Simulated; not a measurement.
Born–Oppenheimer molecular dynamics of FGe2H5 (8 atoms, charge 0, multiplicity 1). It starts from a relaxed structure.

The calculation used an electronic-structure code, RKS BHLYP-D4/def2-SVP.

```
ensemble        : NVT, Langevin thermostat
time step       : 2.5 fs
steps asked     : 40
set temperature : 500 K
friction        : 0.01 /fs
seed            : 844836
```

Frames 5 fs apart, positions in Å, forces in eV/Å.

Velocities at 0 fs (Å/ps):

```
Ge 2.16 0.63 2.34
H 17.27 3.17 4.39
H -1.45 -2.16 -8.24
F -1.32 -9.96 -1.24
Ge -1.45 3.12 -1.21
H -15.09 -21.99 -11.13
H -5.56 -45.67 -25.33
H -21.45 -15.79 -17.50
```

```xyz
8
Properties=species:S:1:pos:R:3:forces:R:3 time_fs=0 energy_less_start_eV=0.000 T=438
Ge 0.061 -0.044 0.003 -0.01 0.01 -0.01
H 0.557 -0.189 1.445 0.00 0.00 0.00
H 1.198 0.415 -0.915 0.00 0.00 0.00
F -1.088 1.266 0.027 0.01 -0.01 0.00
Ge -1.141 -1.984 -0.820 0.00 0.00 0.00
H -2.306 -2.304 0.117 0.00 0.00 0.00
H -1.674 -1.705 -2.225 0.00 0.00 0.00
H -0.190 -3.184 -0.871 0.00 0.00 0.00
8
Properties=species:S:1:pos:R:3:forces:R:3 time_fs=5 energy_less_start_eV=0.206 T=318
Ge 0.071 -0.039 0.018 0.61 -0.79 0.25
H 0.634 -0.182 1.469 -0.33 0.04 -0.50
H 1.201 0.371 -0.929 -0.04 0.09 -0.01
F -1.099 1.216 0.024 -0.39 0.60 0.07
Ge -1.148 -1.971 -0.825 -0.69 -1.12 -1.20
H -2.372 -2.403 0.041 0.41 0.34 -0.14
H -1.683 -1.895 -2.347 0.35 0.45 1.16
H -0.279 -3.255 -0.983 0.08 0.39 0.37
8
Properties=species:S:1:pos:R:3:forces:R:3 time_fs=10 energy_less_start_eV=0.322 T=220
Ge 0.078 -0.036 0.033 0.32 -1.52 -0.26
H 0.623 -0.200 1.447 -0.09 0.07 0.10
H 1.189 0.311 -0.934 0.18 0.30 -0.17
F -1.120 1.172 0.024 -0.62 1.03 0.09
Ge -1.155 -1.961 -0.830 0.65 -0.92 -0.94
H -2.361 -2.415 -0.097 -0.74 0.02 0.82
H -1.629 -1.940 -2.283 -0.08 0.79 -0.18
H -0.349 -3.268 -1.037 0.37 0.23 0.53
8
Properties=species:S:1:pos:R:3:forces:R:3 time_fs=15 energy_less_start_eV=0.222 T=302
Ge 0.085 -0.037 0.043 -0.10 -1.19 -0.92
H 0.562 -0.238 1.456 0.20 0.17 0.35
H 1.155 0.353 -0.992 -0.03 0.15 0.31
F -1.156 1.146 0.016 -0.34 0.80 0.15
Ge -1.158 -1.952 -0.835 -0.06 -1.00 0.36
H -2.439 -2.414 -0.113 0.14 0.41 0.25
H -1.592 -1.810 -2.259 -0.15 0.54 -0.73
H -0.364 -3.268 -0.924 0.34 0.13 0.22
8
Properties=species:S:1:pos:R:3:forces:R:3 time_fs=20 energy_less_start_eV=0.253 T=219
Ge 0.092 -0.041 0.043 0.01 -0.72 0.14
H 0.549 -0.241 1.557 -0.09 0.36 -1.05
H 1.128 0.452 -1.021 -0.17 -0.14 0.69
F -1.182 1.131 0.006 -0.11 0.52 0.21
Ge -1.165 -1.946 -0.839 -0.55 -0.18 -0.91
H -2.472 -2.349 -0.081 0.43 0.44 -0.15
H -1.572 -1.596 -2.373 0.39 -0.33 1.27
H -0.316 -3.226 -0.781 0.09 0.05 -0.20
8
Properties=species:S:1:pos:R:3:forces:R:3 time_fs=25 energy_less_start_eV=0.167 T=300
Ge 0.099 -0.046 0.042 -1.28 -0.33 -0.47
H 0.525 -0.196 1.475 0.35 0.09 0.43
H 1.097 0.536 -0.926 0.50 0.03 -0.08
F -1.195 1.128 0.013 0.00 0.29 0.20
Ge -1.180 -1.937 -0.846 1.50 0.25 -0.22
H -2.426 -2.205 -0.096 -0.81 -0.05 0.52
H -1.491 -1.501 -2.282 0.02 -0.33 -0.01
H -0.251 -3.168 -0.692 -0.28 0.07 -0.38
8
Properties=species:S:1:pos:R:3:forces:R:3 time_fs=30 energy_less_start_eV=0.188 T=322
Ge 0.104 -0.051 0.041 -0.83 0.38 -0.08
H 0.579 -0.123 1.487 0.11 -0.07 0.13
H 1.168 0.607 -0.844 0.08 -0.21 -0.03
F -1.205 1.127 0.032 0.21 0.03 0.11
Ge -1.194 -1.922 -0.857 0.71 0.24 1.36
H -2.493 -2.076 -0.033 0.34 -0.03 -0.26
H -1.422 -1.442 -2.239 -0.30 -0.10 -0.95
H -0.240 -3.112 -0.706 -0.32 -0.25 -0.28
8
Properties=species:S:1:pos:R:3:forces:R:3 time_fs=35 energy_less_start_eV=0.339 T=150
Ge 0.104 -0.051 0.037 0.40 0.94 0.99
H 0.670 -0.077 1.562 -0.54 -0.17 -1.20
H 1.244 0.638 -0.809 -0.54 -0.49 0.21
F -1.209 1.129 0.055 0.35 -0.10 0.06
Ge -1.201 -1.904 -0.867 0.01 1.16 -0.49
H -2.502 -1.959 0.005 0.57 -0.15 -0.56
H -1.416 -1.389 -2.378 -0.06 -0.68 1.15
H -0.280 -3.100 -0.764 -0.18 -0.51 -0.15
8
Properties=species:S:1:pos:R:3:forces:R:3 time_fs=40 energy_less_start_eV=0.197 T=259
Ge 0.105 -0.049 0.031 -1.20 0.28 0.36
H 0.692 -0.057 1.421 -0.08 -0.28 0.57
H 1.192 0.565 -0.762 0.65 0.34 -0.92
F -1.210 1.140 0.074 0.47 -0.26 0.01
Ge -1.206 -1.884 -0.878 1.53 0.08 -0.10
H -2.438 -1.905 -0.055 -0.76 -0.20 0.34
H -1.418 -1.434 -2.309 -0.25 -0.11 -0.24
H -0.381 -3.192 -0.836 -0.36 0.15 -0.02
8
Properties=species:S:1:pos:R:3:forces:R:3 time_fs=45 energy_less_start_eV=0.127 T=310
Ge 0.108 -0.049 0.026 0.05 0.79 -0.08
H 0.724 -0.092 1.432 -0.24 -0.18 0.02
H 1.228 0.554 -0.872 -0.41 -0.19 0.04
F -1.200 1.147 0.084 0.59 -0.35 0.01
Ge -1.210 -1.863 -0.884 -0.07 -0.61 0.88
H -2.530 -1.855 -0.048 0.48 -0.10 -0.36
H -1.464 -1.500 -2.308 -0.26 0.25 -0.71
H -0.558 -3.274 -0.904 -0.13 0.40 0.19
8
Properties=species:S:1:pos:R:3:forces:R:3 time_fs=50 energy_less_start_eV=0.202 T=260
Ge 0.109 -0.045 0.021 0.64 0.47 0.16
H 0.709 -0.162 1.488 -0.42 0.03 -0.89
H 1.187 0.521 -0.982 -0.48 -0.24 0.55
F -1.177 1.150 0.079 0.36 -0.10 0.09
Ge -1.217 -1.842 -0.888 -1.05 0.07 -1.14
H -2.551 -1.792 -0.094 0.32 -0.02 -0.19
H -1.565 -1.532 -2.442 0.35 -0.09 1.28
H -0.714 -3.276 -0.870 0.29 -0.10 0.15
8
Properties=species:S:1:pos:R:3:forces:R:3 time_fs=55 energy_less_start_eV=0.191 T=252
Ge 0.113 -0.035 0.011 -0.92 -0.59 -0.69
H 0.639 -0.240 1.373 0.38 -0.05 1.01
H 1.101 0.497 -0.948 0.83 0.41 -0.56
F -1.149 1.153 0.069 -0.16 0.41 0.20
Ge -1.227 -1.822 -0.893 0.69 -0.79 -0.42
H -2.515 -1.727 -0.190 -1.06 0.05 0.70
H -1.551 -1.586 -2.357 0.13 0.15 -0.29
H -0.741 -3.292 -0.770 0.10 0.40 0.05
```

Of the whole run (100 fs, mean temperature of the second half 458 K): A step of 2.5 fs is long for free X–H stretches (periods near 10 fs) and can bias their spread and the temperature. A run of 0.1 ps of so small a system gives no equilibrium averages.

Time of the run: 69 s on 2 threads of Intel(R) Xeon(R) 6975P-C (Granite Rapids) (shared host), peak memory 0.26 GiB.
